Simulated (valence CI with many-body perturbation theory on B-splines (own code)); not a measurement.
Sensitivity of CI+MBPT for In IX

Computed by configuration interaction combined with many-body perturbation theory (CI+MBPT): five valence electrons over a frozen Dirac-Fock core [Kr], a basis of 6 s, 6 p, 5 d, 5 f, 1 g functions for each j, with the one-electron correlation potential Σ1 (screened to all orders), the two-electron term Σ2, the three-electron term Σ3, Breit, model QED; selected single and double excitations, second order for the rest, scaled by the run's own slope (own B-spline code, finite nucleus).

No measured levels were compared; by estimate terms of the open shell hold to 2 to 4 % of their energy, and close levels can change places; different configurations can be misplaced against each other by 1,000 to 8,000 cm⁻¹. Among the levels kept, up to 420 cm⁻¹ of a level comes from second order outside the variational space, and about a tenth of that is noise between levels of different J, which matters for small intervals. Only levels of the ground parity were solved; by the run's estimate the other parity begins above the list, which can be wrong where configurations are misplaced.

The reference run has the lowest level 4d5 6S_5/2 and an ionisation energy of 156.642 eV. Its largest variational space holds 9971 state functions.

Names give the largest LS component (configuration and term), which can be under half, so a name can repeat, a term be missing and a line seem to break the LS rules; names also repeat where a configuration has a term twice. Letters in brackets count levels of one name in rising energy.

Changed runs:
A. scale of Σ2 1 → 1.2
B. averaging of valence orbitals over low configurations on → off
C. cutoff of virtual states (hartree) 4802 → 270; natural orbitals for correlation on → off
D. start configuration 4d5 → 5d5 (bad on purpose)

Excitation energies of the reference run in cm⁻¹, and shifts in cm⁻¹:

| Level | Reference | A | B | C |
| --- | --- | --- | --- | --- |
| 4d5 4G_5/2 | 32425 | -514 | +16 | +1940 |
| 4d5 4G_7/2 | 34372 | -586 | +19 | +1793 |
| 4d5 4G_11/2 | 34887 | -609 | +18 | +1753 |
| 4d5 4G_9/2 | 35318 | -597 | +19 | +1740 |
| 4d5 4D_5/2 [a] | 36364 | -255 | +11 | +2017 |
| 4d5 4D_3/2 | 37579 | -175 | +8.6 | +2114 |
| 4d5 4P_1/2 | 40092 | -90 | +5.7 | +2088 |
| 4d5 4D_7/2 | 42068 | -438 | +13 | +2216 |
| 4d5 4D_1/2 | 45757 | -140 | +7.9 | +2133 |
| 4d5 4D_5/2 [b] | 46067 | -162 | +7.7 | +2277 |
| 4d5 4P_3/2 | 47341 | -56 | +8.8 | +2135 |
| 4d5 2I_11/2 | 49470 | -1023 | +32 | +2418 |
| Ionisation energy (eV) | 156.642 | +0.357 | +0.007 | +0.024 |

Run D: It gave no result: the start configuration must fill the lowest shells above the core. The program said: "5d is not the lowest shell of its kind above the core".

Run times: 4 of the runs behind this needed 62 to 81 s of wall time each, on one thread of Arm Neoverse V2. The hosts were shared with other jobs.
